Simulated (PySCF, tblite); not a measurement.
Isomers of C5H11ClSi2. Computed with GFN2-xTB (tblite): harmonic, unscaled wavenumbers at the GFN2-xTB geometry, gas phase. This tight-binding method is rough: wavenumbers can miss measured ones by several per cent, in bad cases by 10 to 20. Modes of hydrogen on silicon can be 10 to 20 % off. One conformer each.

Electronic energies: PBE0/pcSseg-1 single points on the GFN2-xTB geometries (PySCF, gas phase).

| SMILES | electronic energy, lowest = 0 (kcal/mol) |
| --- | --- |
| C=CC/C=C(\Cl)[SiH2][SiH3] | 42.2 |
| [SiH3]C1=C[SiH2][C@H]1CCCl | 39.1 |
| [SiH3]C[C@@H]1C=C1[SiH2]CCl | 64.8 |
| C=C[Si@H](Cl)[SiH2]C1CC1 | 8.5 |
| CC1=C[SiH2][C@H]1C[SiH2]Cl | 0.0 |

Problem. How do GFN2-xTB zero-point energies change the relative energies?

Solution. 
```csv
SMILES,ZPE (kcal/mol),of it from modes above 1550 cm⁻¹,electronic (kcal/mol),"with ZPE, lowest = 0 (kcal/mol)",lowest mode (cm⁻¹),rings
CC1=C[SiH2][C@H]1C[SiH2]Cl,86.0,45.1,0.0,0.0,31,1
C=C[Si@H](Cl)[SiH2]C1CC1,86.9,46.8,8.5,9.4,17i,1
[SiH3]C1=C[SiH2][C@H]1CCCl,84.4,43.9,39.1,37.5,36,1
C=CC/C=C(\Cl)[SiH2][SiH3],82.9,46.9,42.2,39.1,8i,0
[SiH3]C[C@@H]1C=C1[SiH2]CCl,82.8,44.5,64.8,61.6,23,1
```

The zero-point energies span 4.1 kcal/mol, from `[SiH3]C[C@@H]1C=C1[SiH2]CCl` to `C=C[Si@H](Cl)[SiH2]C1CC1`. Slightly imaginary modes are left out of the zero-point energy: `C=C[Si@H](Cl)[SiH2]C1CC1` 16.5i cm⁻¹ and `C=CC/C=C(\Cl)[SiH2][SiH3]` 7.7i cm⁻¹. The order is unchanged.

Problem. And how do the electronic energies of GFN2-xTB itself compare?

Solution. `CC1=C[SiH2][C@H]1C[SiH2]Cl` 0.0; `C=C[Si@H](Cl)[SiH2]C1CC1` 17.6; `[SiH3]C1=C[SiH2][C@H]1CCCl` 32.9; `C=CC/C=C(\Cl)[SiH2][SiH3]` 37.8; `[SiH3]C[C@@H]1C=C1[SiH2]CCl` 59.4 kcal/mol, lowest = 0. Against the energies above, taken from the same isomer `CC1=C[SiH2][C@H]1C[SiH2]Cl`, the largest difference is 9.1 kcal/mol.

Wall-clock times with 19 atoms in the input: PBE0/pcSseg-1 NMR shielding in PySCF (5 runs), 57 s to 2 min each. They ran on one thread of various Arm Neoverse and Intel Xeon processors. The times give a sense of scale. The hosts were shared, so the times are rough.
